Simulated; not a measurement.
Reactions of CH$_{7}$BFNSi (`NB([SiH3])CF`).

Calculated with an electronic-structure code (gas phase, PBE0-D4/def2-TZVP geometries, no zero-point term in ΔE). CBS: MP2 limit from def2 TZ/QZ plus the TZ coupled-cluster correction, frozen cores. This one scheme is used for every species. DFT in def2-TZVPP. B3LYP here is the variant with VWN-RPA as its local correlation; programs differ in this. def2 core potentials past Kr. For Ge, Sb outer-core shells are correlated without core-valence functions, which leaves a few kJ/mol of doubt a bond. Scalar relativity is left out up to krypton. One conformer a species, not always the lowest.

```
                                                                 reaction  CCSD(T)/CBS(def2) (kcal/mol)
                              `NB([SiH3])CF` + `C=C` → `C=CB(N)CF` + SiH₄                          -3.3
                      `NB([SiH3])CF` + GeH₄ → `N[B]([SiH3])[GeH3]` + `CF`                             ?
                  `NB([SiH3])CF` + `[SbH3]` → `N[B]([SiH3])[SbH2]` + `CF`                          -2.4
            `NB([SiH3])CF` + `OC(O)(O)Cl` → `OC(O)(O)[SiH3]` + `NB(Cl)CF`                         -23.8
`NB([SiH3])CF` + `C=C[Si](O)(Cl)OC` → `C=CB(N)CF` + `CO[Si](O)([SiH3])Cl`                           1.2
```

(1) Fill in the missing values. (An estimate is asked.)

Largest T1 diagnostic: 0.014, for `N[B]([SiH3])[SbH2]`.

Answers

(1) Computed: `NB([SiH3])CF` + GeH₄ → `N[B]([SiH3])[GeH3]` + `CF`: +1.0 kcal/mol.

Wall times of runs on species here (4 to 14 atoms): PBE0-D4/def2-TZVPP single point (14 runs), 0.35 to 5.5 s each on 2 to 4 threads, plus one NVIDIA H100 GPU for 2 of the runs; PBE0-D4/def2-TZVP relaxation (14 runs), 1.9 to 74 s each on 2 to 4 threads, plus one NVIDIA H100 GPU for 2 of the runs. They ran on various AMD EPYC, Arm Neoverse and Intel Xeon processors (where recorded). Some hosts and some GPUs were shared with other jobs. The program was a development build.
